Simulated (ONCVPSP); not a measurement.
## Cm ONCV: all-electron and pseudo phase curves

ONCVPSP 4.0.1 input, shortened (lines: element, Z, core and valence counts, functional; n l f; lmax; l rc ep ncon nbas qcut; lloc lpopt rc5 dvloc0; l nproj debl; icmod fcfact rcfact), PBE, scalar-relativistic:

```
  Cm 96.00   13    5        4      upf
    1    0    2.00
    2    0    2.00
    2    1    6.00
    3    0    2.00
    3    1    6.00
    3    2   10.00
    4    0    2.00
    4    1    6.00
    4    2   10.00
    4    3   14.00
    5    0    2.00
    5    1    6.00
    5    2   10.00
    5    3    6.50
    6    0    2.00
    6    1    6.00
    6    2    1.50
    7    0    2.00
    3
    0    2.25    0.00    4    8    4.30
    1    1.75    0.00    4    7    5.70
    2    2.70    0.00    4    9    3.40
    3    1.30    0.00    5   10   12.80
    4    5    1.20    0.00
    0    3    2.40
    1    2    1.40
    2    2    4.00
    3    1    1.10
    3    4.50    1.15
```

The phase is arctan(r·R′/R) of the radial function R(r), unwrapped; energies in Ha, scanned from -4 to 5 Ha. A pole is an energy at which the radial function vanishes at the test radius. The pseudo phase is shifted by a multiple of π to meet the all-electron one at the reference energy, and phase errors are pseudo minus all-electron; the curves can meet again beyond the range given. Levels narrower than the energy grid can be missing from the lists of poles. Where the grid stepped over a known ghost or core level, its pole and its step of π were put in at the level’s energy.

Question: For each channel, where are the poles, and over which energies does the pseudopotential scatter like the atom?

Answer:

| channel | radius (bohr) | reference energy (Ha) | poles, all-electron | poles, pseudo | unbroken range about the reference energy with phases within 0.05 rad | phase error 1 Ha above the reference energy (rad) |
| --- | --- | --- | --- | --- | --- | --- |
| s | 2.29 | -0.17 | -1.95, 3.33 | -1.95, -0.87, 3.33 | above -0.9 | +0.000 |
| p | 1.78 | -1.00 | 0.94 | 0.93 | below 1.0 | -0.000 |
| d | 2.74 | -0.09 | 0.55, 4.23 | 0.54, 4.23 | the whole range | -0.001 |
| f | 1.32 | -0.32 | 1.55 | 1.58 | below 5.0 | +0.001 |

Note: ghosts flagged at negative energy: s at -23.7 eV; GHOST(+) flagged for p at 26.7 eV, d at 160.3 eV. A true bound ghost makes a file unfit for plane-wave use.

Phases in the f channel:

| E (Ha) | all-electron | pseudo |
| --- | --- | --- |
| -3.98 | 1.138 | 1.139 |
| -3.74 | 1.111 | 1.112 |
| -3.50 | 1.079 | 1.080 |
| -3.26 | 1.040 | 1.041 |
| -3.02 | 0.992 | 0.994 |
| -2.78 | 0.933 | 0.935 |
| -2.54 | 0.857 | 0.859 |
| -2.30 | 0.756 | 0.759 |
| -2.06 | 0.621 | 0.624 |
| -1.82 | 0.436 | 0.439 |
| -1.58 | 0.188 | 0.190 |
| -1.34 | -0.118 | -0.116 |
| -1.10 | -0.437 | -0.436 |
| -0.86 | -0.716 | -0.715 |
| -0.62 | -0.930 | -0.930 |
| -0.38 | -1.088 | -1.088 |
| -0.14 | -1.205 | -1.205 |
| 0.10 | -1.294 | -1.293 |
| 0.34 | -1.363 | -1.362 |
| 0.58 | -1.419 | -1.418 |
| 0.82 | -1.465 | -1.464 |
| 1.06 | -1.504 | -1.503 |
| 1.30 | -1.539 | -1.536 |
| 1.54 | -1.569 | -1.567 |
| 1.78 | -1.597 | -1.594 |
| 2.02 | -1.623 | -1.619 |
| 2.26 | -1.648 | -1.643 |
| 2.50 | -1.673 | -1.667 |
| 2.74 | -1.696 | -1.690 |
| 2.98 | -1.721 | -1.712 |
| 3.22 | -1.746 | -1.736 |
| 3.46 | -1.772 | -1.760 |
| 3.70 | -1.800 | -1.785 |
| 3.94 | -1.830 | -1.812 |
| 4.18 | -1.864 | -1.841 |
| 4.42 | -1.903 | -1.874 |
| 4.66 | -1.947 | -1.911 |
| 4.90 | -2.000 | -1.954 |

Run time: the ONCVPSP run behind this took 6.3 s (wall time) on one thread (processor not recorded).
